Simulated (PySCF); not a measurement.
The numbers are results of PySCF with r2SCAN-D4/def2-TZVP, not measurements. Isolated molecules, 0 K electronic values unless said otherwise. One relaxed conformer stands for a flexible species; it need not be the lowest. Excitations are Tamm–Dancoff values on a coarser integration grid. The basis has no diffuse functions, so Rydberg states are missing or too high.

Reference species (SMILES): `O[SiH]1[SiH2][SiH2]1` (H–O–Si–Si torsion 43°) (neutral, multiplicity 1).

```
Property               Result
-------------------  --------
LUMO                 -2.09 eV
T1 excitation (TDA)   3.25 eV
```

Changed species: `O1[SiH2][SiH2][SiH2]1`.

Q: Give the shifts of the LUMO and T1 excitation (TDA).

A: the LUMO rises by 0.70 eV, to -1.39 eV; the T1 excitation (TDA) goes up by 1.28 eV, to 4.53 eV.
